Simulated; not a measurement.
Neutral plutonium, 94 electrons, occupied as [Rn] 5f6 7s2. Method: scalar-relativistic Kohn-Sham, RPBE, spin-polarised, spherical densities, finite nucleus; open shells are filled with parallel spins first (spin-orbit coupling, left out, can overturn this in heavy ions); Fermi nuclear charge, rms radius 5.8948 fm; computed with a radial shooting solver on a logarithmic mesh with Libxc functionals.

X-ray form factor f0, the Fourier transform of the density (f0(0) = 94):

sin(theta)/lambda (1/angstrom)  f0 (electrons)
0.05                                    92.322
0.1                                     88.457
0.15                                    83.921
0.2                                     79.261
0.25                                    74.681
0.3                                     70.348
0.4                                     62.762
0.5                                     56.534
0.6                                     51.289
0.8                                     42.827
1                                       36.383
1.25                                    30.166
1.5                                     25.189
2                                       18.204

Cost: the calculation behind this needed 0.49 s of wall time on one thread (processor not recorded).
